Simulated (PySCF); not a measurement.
Method: PBE0-D4/def2-TZVP // PBE0-D4/def2-SVP in PySCF. All species are isolated molecules in the gas phase. One relaxed conformer stands for a flexible species; it need not be the lowest. 

Reference species (SMILES): `C[N](C)[In]([N](C)C)[N](C)C` (neutral, multiplicity 1).

| Quantity | Value |
|---|---|
| HOMO–LUMO gap | 4.94 eV |
| S1 oscillator strength | 0.009 |

Changed species: `C[O][In]([O]C)[O]C` (0 of 3 OCH3 replaced by N(CH3)2; the reference has 3 of 3 OCH3 replaced by N(CH3)2).

Problem. Give the shifts of the HOMO–LUMO gap and S1 oscillator strength.

Solution. the HOMO–LUMO gap rises by 0.71 eV, to 5.65 eV; the S1 oscillator strength is nearly the same.
